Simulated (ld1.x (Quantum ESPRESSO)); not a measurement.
## Building the TM potential for tin (PBE, fully relativistic).

ld1.x (Quantum ESPRESSO) 7.5 input, shortened:

```
&input
   title='Sn', zed=50., rel=2, dft='PBE', iswitch=3,
   config='[Kr] 4d10 5s2 5p2', rel_dist='average'
 /
 &inputp
   pseudotype=2, tm=.true., lloc=2,
   nlcc=.true., rcore=1.00
 /
3
5S  1  0   2.00   0.00  1.80  1.80  0.0
5P  2  1   2.00   0.00  2.25  2.25  0.0
4D  3  2  10.00   0.00  1.10  1.10  0.0
 &test
   configts(1)='4d10 5s2 5p2'
 /
```

Open shells are filled in proportion to 2j + 1 (rel_dist='average').

All-electron outer shells of the reference configuration (PBE, scalar-relativistic, ld1.x):

```tsv
shell	level (eV)	outermost node (bohr)	outermost maximum (bohr)
4s	-133.93	0.40	0.74
4p	-89.70	0.41	0.79
4d	-25.84	0.39	0.88
5s	-10.55	0.98	2.01
5p	-3.69	1.09	2.55
```

(1) Estimate the cutoffs (Ry, on a coarse ladder) from which the occupation-weighted sum of valence levels, in a spherical-Bessel basis at the reference potential, stays within 10 and 1 mRy of its value at 400 Ry.

(2) Does the potential have ghost states?

(3) Which valence shell sets the plane-wave cutoff?

(4) Tests: 4d10 5s2 5p1; 4d10 5s2 5p0; 4d10 5s1 5p0; 4d10 5s2 5p1.5; 4d10 5s2 5p2.3; 4d10 5s1 5p3; 4d10 5s1 5p2. Which has the largest error in its energy relative to the reference configuration, and how large is it?

Results:

(1) 100 Ry and 160 Ry.

(2) Ghost states, extra bound levels that the all-electron valence spectrum of the same l lacks: s at -192.9 eV, p3/2 at -70.4 eV, p1/2 at -64.3 eV. A true bound ghost makes a file unfit for plane-wave use.

(3) 4d: its level needs 100 Ry to come within 1 mRy, against 30 Ry for 5s.

(4) 4d10 5s1 5p0, with -9.5 meV (all-electron minus pseudo) on +51.83 eV.

Run time: the calculation behind this needed 3 s (wall time) on one thread (processor not recorded).
